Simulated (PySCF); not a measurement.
`CC=C=C(F)N(C)C`, C6H10FN

Molfile (atoms numbered from 1):
```
C6H10FN
     RDKit          3D

 18 17  0  0  0  0  0  0  0  0999 V2000
    3.0233   -0.4416   -0.6332 C   0  0  0  0  0  0  0  0  0  0  0  0
    2.0833    0.6533   -0.2248 C   0  0  0  0  0  0  0  0  0  0  0  0
    0.9467    0.4921    0.4118 C   0  0  0  0  0  0  0  0  0  0  0  0
   -0.1777    0.1886    1.0307 C   0  0  0  0  0  0  0  0  0  0  0  0
   -0.2546    0.2469    2.3703 F   0  0  0  0  0  0  0  0  0  0  0  0
   -1.3667   -0.2192    0.4602 N   0  0  0  0  0  0  0  0  0  0  0  0
   -1.3309   -0.4965   -0.9509 C   0  0  0  0  0  0  0  0  0  0  0  0
   -2.5782    0.4102    0.9390 C   0  0  0  0  0  0  0  0  0  0  0  0
    3.1618   -0.4461   -1.7276 H   0  0  0  0  0  0  0  0  0  0  0  0
    2.6545   -1.4283   -0.3212 H   0  0  0  0  0  0  0  0  0  0  0  0
    4.0204   -0.2833   -0.1902 H   0  0  0  0  0  0  0  0  0  0  0  0
    2.3982    1.6744   -0.4932 H   0  0  0  0  0  0  0  0  0  0  0  0
   -2.2578   -1.0127   -1.2417 H   0  0  0  0  0  0  0  0  0  0  0  0
   -0.4776   -1.1506   -1.1800 H   0  0  0  0  0  0  0  0  0  0  0  0
   -1.2327    0.4186   -1.5699 H   0  0  0  0  0  0  0  0  0  0  0  0
   -2.5266    0.5333    2.0273 H   0  0  0  0  0  0  0  0  0  0  0  0
   -2.7499    1.4051    0.4798 H   0  0  0  0  0  0  0  0  0  0  0  0
   -3.4414   -0.2315    0.7065 H   0  0  0  0  0  0  0  0  0  0  0  0
  1  2  1  0
  2  3  2  0
  3  4  2  0
  4  5  1  0
  4  6  1  0
  6  7  1  0
  6  8  1  0
  1  9  1  0
  1 10  1  0
  1 11  1  0
  2 12  1  0
  7 13  1  0
  7 14  1  0
  7 15  1  0
  8 16  1  0
  8 17  1  0
  8 18  1  0
M  END
```

The calculation used quadratic response CAM-B3LYP/aug-cc-pVDZ first hyperpolarisability, Taylor convention, gas phase in PySCF. Geometry: PBE0-D3(BJ)/def2-SVP.

(1) Give the tensor of the second harmonic β(−2ω;ω,ω) at 1907 nm in the axes of these coordinates.

## Answers

(1) In au, Taylor convention; rows are the first index (the induced dipole):
|  | xx | yy | zz | xy | xz | yz |
| --- | --- | --- | --- | --- | --- | --- |
| x | -239.0 | +32.2 | -12.2 | -126.6 | +20.6 | -12.2 |
| y | -124.9 | -120.2 | -41.9 | +32.3 | -12.2 | +41.4 |
| z | +21.0 | +41.3 | +127.2 | -11.6 | -12.1 | -41.3 |

Norm of βᵢ = ⅓ Σⱼ (βᵢⱼⱼ + βⱼᵢⱼ + βⱼⱼᵢ): 408.1 au, hyper-Rayleigh value 164.6 au.

Time and hardware: the PySCF run behind this (18 atoms in its input) took 61 s on one thread of Intel Xeon Platinum 8488C, with a peak memory of 1.2 GiB. The host was shared with other jobs, which can slow a run.
